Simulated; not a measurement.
Q: These are the eigenvalues of the occupied orbitals of an atom or ion with whole-number occupations (hartree). Calculated with a radial shooting solver on a logarithmic mesh with Libxc functionals: scalar-relativistic Kohn-Sham, SCAN, spin-polarised, spherical densities, finite nucleus; meta-GGA in the generalised Kohn-Sham scheme; Fermi nuclear charge, rms radius of each element as measured or else 0.836 A^(1/3) + 0.57 fm.

orbital  eigenvalue
1s down   -4154.519
1s up     -4154.519
2s up     -776.0355
2s down   -776.0353
2p up     -647.5589
2p down   -647.5587
3s up     -196.8233
3s down   -196.8201
3p up     -160.8964
3p down   -160.8929
3d up     -129.0270
3d down   -129.0240
4s up     -51.12672
4s down   -51.12398
4p up     -39.33752
4p down   -39.33488
4d up     -27.21141
4d down   -27.20822
4f up     -14.34139
4f down   -14.33647
5s up     -12.36525
5s down   -12.35766
5p up      -8.75502
5p down    -8.74321
5d up      -4.86146
5d down    -4.84091
6s up      -3.02805
6s down    -3.01039
6p up      -2.11204
6p down    -2.09502
5f up      -1.38984

Which element is it, and in what charge state? The configuration may be excited. Open shells, if any, are filled with parallel spins first.

A: Z = 91, protactinium, charge +4: Pa4+ in [Rn] 5f1. The list shows which subshells hold electrons but not how many an open one holds; the 1s level, -4154.5 hartree, gives Z - s = 91.2 by -(Z - s)^2/2, which with screening and relativity narrows Z to a few neighbours, and the depths of the outer levels then fix element, charge and occupations together.

Cost: the calculation behind this needed 0.38 s on one thread (processor not recorded).
